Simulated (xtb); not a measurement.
C2H6F2Si, SMILES C[C@@H](F)[SiH2]F. All values are semi-empirical tight-binding results from xtb (GFN2-xTB unless named), good for trends rather than for accurate numbers. Geometry: GFN2-xTB. The structure was generated by enumeration; whether it is a known compound was not checked. One conformer was computed; it need not be the lowest.

### Question
Estimate the properties. (Estimate from the structure and the level; the computed values follow.)

### Answer

```yaml
orbital_gap: 5.48 eV
dipole_moment: 3.02 D
zero_point_energy: 47.4 kcal/mol
G − E(el) at 298.15 K (modified RRHO): 27.9 kcal/mol
static polarisability (D4 model): 57.5 bohr³
solvation energy, GFN2-xTB/ALPB(water): -2.1 kcal/mol
solvation energy, GFN2-xTB/ALPB(ether): -3.4 kcal/mol
```
